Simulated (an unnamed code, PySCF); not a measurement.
Al(H)2(Cl)(MeCN) (C2H5AlClN), SMILES CC#N.[AlH2][Cl] (of its parts, which are bonded in the computed structure), neutral, multiplicity 1. Atoms are numbered in the order given.

```xyz
10

Al     1.0597    -1.0092    -0.0944
H      1.5668    -1.4586     1.3410
H      2.0883    -0.6672    -1.2540
Cl    -0.8026    -1.8861    -0.7361
C     -0.6250     3.2083     0.8517
C     -0.0617     1.9012     0.5670
N      0.3778     0.8608     0.3386
H     -1.7124     3.1843     0.6843
H     -0.1734     3.9616     0.1888
H     -0.4260     3.4804     1.8992
```
Charge 0, spin multiplicity 1.

Geometry: B3LYP-D3(BJ)/def2-SVP. The structure was generated by enumeration; whether it is a known compound was not checked.

Vertical ionisation energy (IE) and electron affinity (EA) in eV. Rows of orbital energies are one-electron estimates. Where ΔSCF, EOM or ADC give a negative EA the extra electron is unbound and the value depends on the basis.

```json
[
 {"level": "−ε(HOMO), −ε(LUMO), ωB97X/def2-TZVP (PySCF)", "IE": "9.67", "EA": "-1.10"},
 {"level": "−ε(HOMO), −ε(LUMO), PBE/def2-TZVP (PySCF)", "IE": "5.99", "EA": "2.20"},
 {"level": "ΔSCF, PBE0/def2-SVPD (unnamed code), final states of multiplicity 2 and 2", "IE": "(withheld)", "EA": "(withheld)"},
 {"level": "ΔSCF, PBE/def2-SVPD (unnamed code), final states of multiplicity 2 and 2", "IE": "9.02", "EA": "-0.48"}
]
```

Complete the blanks. (The exact figures need the calculation; the answer reports its results.)


- ΔSCF, PBE0/def2-SVPD (unnamed code), final states of multiplicity 2 and 2, IE: 9.39
- ΔSCF, PBE0/def2-SVPD (unnamed code), final states of multiplicity 2 and 2, EA: -0.65

What vertical singlet–triplet gap does ΔSCF give with PBE0/def2-SVPD (unnamed code) and with PBE/def2-SVPD (unnamed code)? (An estimate is asked for; the answer gives what the named calculation found.)

5.69 and 5.13 eV (triplet above singlet where positive).
